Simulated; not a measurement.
Results of a calculation; reference values are marked as such.
Problem. Orbital eigenvalues (eV) of the californium ion Cf77+, [Ar] 3d3, of relativity; Dirac values are averaged over j with weights 2j + 1. Spin-unpolarised spherical Kohn-Sham, PBE, point nucleus unless stated (finite: rms radius 5.8435 fm), a radial shooting solver on a logarithmic mesh with Libxc functionals. A level marked "c x" has the speed of light scaled by that factor and shares open shells by 2j + 1; other Dirac levels either fill j = l - 1/2 first or share by 2j + 1.

shell       non-rel.
1s           -120880
2s            -26264
2p            -25712
3s            -10592
3p            -10358
3d           -9971.4
4s (empty)   -5679.9
4p (empty)   -5573.8

Give the values at the level "Dirac, c x 100".

Solution. 
shell       Dirac, c x 100  change of magnitude (%)
1s                 -120890                    0.00
2s                  -26265                    0.00
2p                  -25712                    0.00
3s                  -10592                    0.00
3p                  -10358                    0.00
3d                 -9971.5                    0.00
4s (empty)         -5679.9                    0.00
4p (empty)         -5573.8                    0.00

Timing: of two timed runs behind this, the shorter needed 0.06 s of wall time and the longer 0.08 s, on one thread (processor not recorded).
